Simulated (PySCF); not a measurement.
Telling isomers of C$_{10}$H$_{12}$O apart by NMR

PySCF 2.14.0 with density-fitted response routines calculation with GIAO PBE0/pcSseg-1 shieldings, PBE0-D3(BJ)/def2-SVP structure and J: B3LYP/pcJ-1 (spin–dipole term left out of most H,H and C,H couplings); isolated molecule, single conformer, equivalent nuclei averaged, non-relativistic.

Shifts are taken against calculated references (same method and geometry level): TMS for 1H (σref 31.27) and 13C (σref 184.41). Multiplet labels drop J under 1 Hz and among equivalent protons, and merge close values. Unscaled 3J(H,H) run several per cent high. Shifts are as computed. Against solution values, carbons near 30 ppm lie about +2 ppm off and those near 130 ppm about +5 ppm (rms about the fit 1.9 ppm; single classes can miss by 10 ppm). Of 1328 compounds with measured shifts, 309 miss one by over three times the rms of a fit or turn the order of signals round; such compounds aren't used in these exercises. Signals without a measured value on file couldn't be tested in this way; 1H shifts scatter by 0.2 ppm about their fit, and single ones miss by 0.5 ppm.

(1) Tabulate the signals of `COc1cccc2c1CCC2`, `Cc1cc(C)c(C=O)c(C)c1` and their relative energies.

(2) What is the quickest way to tell COc1cccc2c1CCC2 from Cc1cc(C)c(C=O)c(C)c1?

Answers

(1) 
| SMILES | carbon types | δC | δH | E rel. (kcal/mol) |
| --- | --- | --- | --- | --- |
| COc1cccc2c1CCC2 | 3×C 3×CH 3×CH2 1×CH3 | 160.6, 151.2, 135.8, 133.2, 121.1, 109.3, 53.8, 36.3, 31.9, 28.1 | 7.22 (tt, 1H), 6.97 (dt, 1H), 6.42 (d, 1H), 3.71 (s, 3H), 2.86 (ddt, 2H), 2.82 (ddt, 2H), 1.93 (tt, 2H) | 3.8 |
| Cc1cc(C)c(C=O)c(C)c1 | 4×C 3×CH 3×CH3 | 194.4, 149.4, 148.8, 135.8, 131.3, 24.2, 23.5 | 10.67 (s, 1H), 7.00 (s, 2H), 2.69 (s, 6H), 2.35 (s, 3H) | 0.0 |

Energies are electronic energies at PBE0/pcSseg-1 on these geometries, without zero-point or thermal terms, each for the one conformer computed, which needn't be the lowest.

(2) Count the carbon signals: 10 against 7. The first has an sp3 CH2 on an aromatic ring at 36.3 ppm, the second an aldehyde carbonyl carbon (CH) at 194.4 ppm. Their most deshielded carbons lie at 160.6 and 194.4 ppm. In the proton spectra the most deshielded non-exchanging signals are 7.22 (tt, J = 8.7, 1.1 Hz, 1H) and 10.67 (s, 1H).

Wall time of the runs with 23 atoms in the input: PBE0/pcSseg-1 NMR shielding (2 runs), 26 to 41 s each; B3LYP/pcJ-1 indirect spin-spin coupling (2 runs), 81 s to 1.8 min each. They ran on 2 threads of Intel Xeon 6975P-C or Intel Xeon Platinum 8488C. The times give a sense of scale, and aren't a controlled comparison. The hosts were shared with other jobs.
